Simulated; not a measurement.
Bi III, configuration [Hg] 6p1. All-electron calculation, Dirac Kohn-Sham, PBEsol, spin-unpolarised, spherical densities, finite nucleus; open shells fill j = l - 1/2 first; Fermi nuclear charge, rms radius 5.5211 fm. Program: a radial shooting solver on a logarithmic mesh with Libxc functionals.

Unscreened Slater integrals over Kohn-Sham orbitals (hartree). Large and small components are both included. Empty in this configuration: 6p3/2.

\begin{tabular}{lr}
integral & value \\ \hline
F0(6p1/2,6p1/2) & 0.37068 \\
F0(6p1/2,6s1/2) & 0.39800 \\
G1(6p1/2,6s1/2) & 0.26698 \\
F0(6p1/2,5d5/2) & 0.44945 \\
G3(6p1/2,5d5/2) & 0.061120 \\
F0(6p1/2,5d3/2) & 0.45169 \\
G1(6p1/2,5d3/2) & 0.067817 \\
F0(6p1/2,6p3/2) & 0.35079 \\
G2(6p1/2,6p3/2) & 0.18585 \\
F0(6s1/2,6s1/2) & 0.43465 \\
F0(6s1/2,5d5/2) & 0.51161 \\
G2(6s1/2,5d5/2) & 0.11117 \\
F0(6s1/2,5d3/2) & 0.51499 \\
G2(6s1/2,5d3/2) & 0.10133 \\
F0(6s1/2,6p3/2) & 0.37238 \\
G1(6s1/2,6p3/2) & 0.22144 \\
F0(5d5/2,5d5/2) & 0.72428 \\
F2(5d5/2,5d5/2) & 0.37891 \\
F4(5d5/2,5d5/2) & 0.25332 \\
F0(5d5/2,5d3/2) & 0.73641 \\
F2(5d5/2,5d3/2) & 0.38503 \\
G2(5d5/2,5d3/2) & 0.38434 \\
G4(5d5/2,5d3/2) & 0.25713 \\
F0(5d5/2,6p3/2) & 0.41103 \\
F2(5d5/2,6p3/2) & 0.12956 \\
G1(5d5/2,6p3/2) & 0.048191 \\
G3(5d5/2,6p3/2) & 0.041789 \\
F0(5d3/2,5d3/2) & 0.74929 \\
F2(5d3/2,5d3/2) & 0.39227 \\
F0(5d3/2,6p3/2) & 0.41276 \\
F2(5d3/2,6p3/2) & 0.12528 \\
G1(5d3/2,6p3/2) & 0.042561 \\
G3(5d3/2,6p3/2) & 0.038036 \\
F0(6p3/2,6p3/2) & 0.33463 \\
F2(6p3/2,6p3/2) & 0.18302 \\
\end{tabular}

The run behind this took 0.16 s on one thread of Arm Neoverse V2. The host was shared with other jobs, which can slow a run.
